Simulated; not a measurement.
The numbers below are computed, except where a source is named.
Neutral flerovium, 114 electrons, occupied as [Rn] 5f14 6d10 7s2 7p2 (a chosen configuration; the ground configuration is not known).

Code: a radial shooting solver on a logarithmic mesh with Libxc functionals. Model: Dirac Kohn-Sham, PBE, spin-unpolarised, spherical densities, finite nucleus; open shells are shared between the two j in proportion to 2j + 1; Fermi nuclear charge, rms radius 6.1 fm (estimated from 0.836 A^(1/3) + 0.57 fm).

Energy parts (eV):
total: -1353658.95
kinetic: 1973301.98
electron-nucleus: -3786419.66
Hartree: 479310.69
exchange-correlation: -19851.96

Orbitals (lengths in bohr, moments of r in powers of bohr; <r^-3> diverges for s and p1/2):
orbital,occ.,eigenvalue (eV),<r^2>,<r^4>,<r^-3>
1s1/2,2,-200919.9,0.0001322,5.567e-08,-
2s1/2,2,-41184.15,0.001869,6.574e-06,-
2p1/2,2,-40232.96,0.001187,3.359e-06,-
2p3/2,4,-28219.69,0.002335,0.00001081,79450
3s1/2,2,-11080.42,0.01242,0.0002384,-
3p1/2,2,-10592.26,0.01077,0.0001901,-
3p3/2,4,-7679.141,0.01675,0.0004403,21790
3d3/2,4,-6892.593,0.01222,0.0002636,3954
3d5/2,6,-6406.755,0.01373,0.0003246,2586
4s1/2,2,-3193.107,0.05586,0.004468,-
4p1/2,2,-2948.919,0.05390,0.004262,-
4p3/2,4,-2114.246,0.07780,0.008739,6446
4d3/2,4,-1730.171,0.07358,0.008216,1148
4d5/2,6,-1598.124,0.08029,0.009728,722.6
4f5/2,6,-1094.806,0.06831,0.007841,197.8
4f7/2,8,-1055.732,0.07124,0.008479,178.4
5s1/2,2,-843.1772,0.2148,0.06396,-
5p1/2,2,-732.2252,0.2215,0.06903,-
5p3/2,4,-490.3827,0.3156,0.1398,1861
5d3/2,4,-327.6761,0.3532,0.1818,301.5
5d5/2,6,-293.8736,0.3857,0.2169,185.6
5f5/2,6,-100.9219,0.5151,0.4349,38.57
5f7/2,8,-93.5523,0.5399,0.4794,34.18
6s1/2,2,-160.4890,0.8748,1.067,-
6p1/2,2,-119.3637,0.9882,1.390,-
6p3/2,4,-66.8517,1.524,3.364,376.8
6d3/2,4,-19.5111,2.538,10.61,40.25
6d5/2,6,-15.1971,2.956,14.79,22.92
7s1/2,2,-15.2370,5.344,43.68,-
7p1/2,0.666667,-6.6256,8.415,119.9,-
7p3/2,1.33333,-2.5222,18.82,643.2,22.26

The highest occupied level is 7p3/2 at -2.522 eV. The electron density at the nucleus is 4.196e+07 e/bohr^3. The density falls to 0.001 e/bohr^3 at r = 4.79 bohr.

Cost: the calculation behind this took 0.23 s on one thread (processor not recorded).
